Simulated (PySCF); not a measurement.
methyl(prop-1-en-2-yl)silane (C4H10Si), SMILES C=C(C)[SiH2]C.

Coordinates come from a PBE-D3(BJ)/def2-SVP optimisation. One conformer was computed; it need not be the lowest.

Two levels are set side by side: PBE/def2-TZVP (PySCF) and PBE0/def2-TZVP (PySCF). Same geometry, gas phase. Differences are taken from unrounded values.

```tsv
quantity	PBE0	PBE	PBE minus PBE0
orbital gap (eV)	7.19	5.10	-2.09
highest occupied level (eV)	-7.40	-6.31	1.09
lowest empty level (eV)	-0.21	-1.20	-1.00
dipole moment (D)	0.87	0.91	0.04
mean polarisability (bohr³)	77.6	80.1	2.4
```

Without exact exchange PBE keeps part of each electron's self-repulsion, which lifts occupied levels and narrows the gap. PBE's more diffuse valence density responds more strongly to a field. Differences between two approximate levels are no errors against the true value.

Rough cost on one machine, each run with all the roots and properties that it gave: PBE0 against PBE within a factor of 2.
